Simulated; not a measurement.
Ionisation ladder of bismuth, from Bi LXVII to Bi LXXVIII. Each ion is in the ground configuration listed by NIST, and IE = E(next ion) - E(this ion). Calculated with a radial shooting solver on a logarithmic mesh with Libxc functionals: non-relativistic Kohn-Sham, TPSS, spin-polarised, spherical densities, point nucleus; open shells are filled with parallel spins first (spin-orbit coupling, left out, can overturn this in heavy ions); meta-GGA in the generalised Kohn-Sham scheme; relativity is left out, which matters for an element this heavy.

species     configuration  E (hartree)  IE, Delta-SCF (eV)  -e(HOMO) (eV)     HOMO  <r> HOMO (bohr)  IE, NIST (eV)    kind  error (eV)
Bi LXVII     [Ne] 3s2 3p5  -15131.2020              7567.6         7502.7  3p down            0.168           7720  theory      -152.4
Bi LXVIII    [Ne] 3s2 3p4  -14853.0967              7695.3         7632.1  3p down            0.168           7870  theory      -174.7
Bi LXIX      [Ne] 3s2 3p3  -14570.3007              7868.5         7801.5    3p up            0.167           8010  theory      -141.5
Bi LXX       [Ne] 3s2 3p2  -14281.1405              8001.3         7935.2    3p up            0.166           8780  theory      -778.7
Bi LXXI      [Ne] 3s2 3p1  -13987.0990              8131.3         8067.0    3p up            0.166           8950  theory      -818.7
Bi LXXII         [Ne] 3s2  -13688.2780              8401.7         8347.5       3s            0.176           9270  theory      -868.3
Bi LXXIII        [Ne] 3s1  -13379.5214              8539.8         8485.4    3s up            0.175           9430  theory      -890.2
Bi LXXIV             [Ne]  -13065.6884             19855.0        19678.7       2p           0.0636          20130  theory      -275.0
Bi LXXV      [He] 2s2 2p5  -12336.0318               20205          20031  2p down           0.0633          20500  theory      -295.2
Bi LXXVI     [He] 2s2 2p4  -11593.5173               20545          20378  2p down           0.0630          20920  theory      -375.0
Bi LXXVII    [He] 2s2 2p3  -10838.5026               21018          20837    2p up           0.0626          21300  theory      -282.0
Bi LXXVIII   [He] 2s2 2p2  -10066.1062               21376          21198    2p up           0.0623          24150  theory     -2773.7

Reference values: NIST Atomic Spectra Database (exp. = measured, semi-emp. = semi-empirical, theory = theoretical value adopted there). The ionisation energy per charge of the ion left behind rises most, in proportion, at Bi LXXIV ([Ne]), from 116.98 to 268.31 eV. Relativity is left out here, which matters for elements this heavy. Open shells are spherical and high-spin; term and fine-structure splittings are not resolved.

Run times: 13 timed runs behind this needed 0.08 to 0.12 s of wall time each (median 0.1 s), on one thread (processor not recorded).
